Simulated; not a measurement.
Input (SVWN5/def2-TZVPD):

Input:
```yaml
crystal:
  periodic: [false, false, false]
  atoms:
    - {symbol: C, position_ang: [-1.15705442, 0.06657306, -0.33124064]}
    - {symbol: F, position_ang: [-1.77104671, -0.89282461, -1.01327354]}
    - {symbol: F, position_ang: [-1.64448892, 0.17430921, 0.89059999]}
    - {symbol: C, position_ang: [0.31696653, 0.10632417, -0.49266213]}
    - {symbol: Cl, position_ang: [1.10543096, -1.31862199, 0.31483041]}
    - {symbol: Cl, position_ang: [0.96583694, 1.63616171, 0.13174369]}
    - {symbol: H, position_ang: [0.56879397, 0.03108005, -1.54428130]}
basis:
  gaussian:
    orbitals: def2-TZVPD
hamiltonian:
  xc: {name: SVWN5}
magnetization: {spin_polarized: true, initial_magnetization: 1}
output: {forces: true}
```

Output:

```
Functional definition: SVWN5
integrals: 0.24 GiB planned
1353 factors; their error is unknown
mean field: 1.78 GiB planned
mean field evaluation 1: about -32433.8855 eV, gradient 3.2e1 eV
mean field evaluation 2: about -32424.6893 eV, gradient 5.2e1 eV
mean field evaluation 4: about -32437.9888 eV, gradient 3.4e0 eV
mean field evaluation 8: about -32438.0161 eV, gradient 2.0e-1 eV
mean field evaluation 16: about -32437.9919 eV, gradient 4.8e-3 eV
mean field -32437.99189530 eV, -1192.0742148916 hartree, gradient 2.6e-5 eV, S^2 0.751609; 0 other end points of the search recorded, 0 dependent functions left out
the calculation of the forces begins
reference -32437.99196604 eV, -1192.0742174913 hartree; 33, 32 occupied and 222, 223 virtual orbitals, 1353 factors
Total energy: -32437.99196604 eV, -1192.0742174913 hartree
Atom 0 at    -1.157054     0.066573    -0.331241 Å, force     0.234414    -0.394730     0.248546 eV/Å
Atom 1 at    -1.771047    -0.892825    -1.013274 Å, force     0.241269     0.410479     0.269627 eV/Å
Atom 2 at    -1.644489     0.174309     0.890600 Å, force     0.203747    -0.011167    -0.513295 eV/Å
Atom 3 at     0.316967     0.106324    -0.492662 Å, force    -0.362690     0.220149     0.720894 eV/Å
Atom 4 at     1.105431    -1.318622     0.314830 Å, force    -0.192059     0.305239    -0.133670 eV/Å
Atom 5 at     0.965837     1.636162     0.131744 Å, force    -0.238742    -0.479904    -0.133477 eV/Å
Atom 6 at     0.568794     0.031080    -1.544281 Å, force     0.114061    -0.050066    -0.458624 eV/Å
Dipole moment:     0.014884     0.064080    -0.250682 e Å
```

It need not be the lowest isomer of its formula.
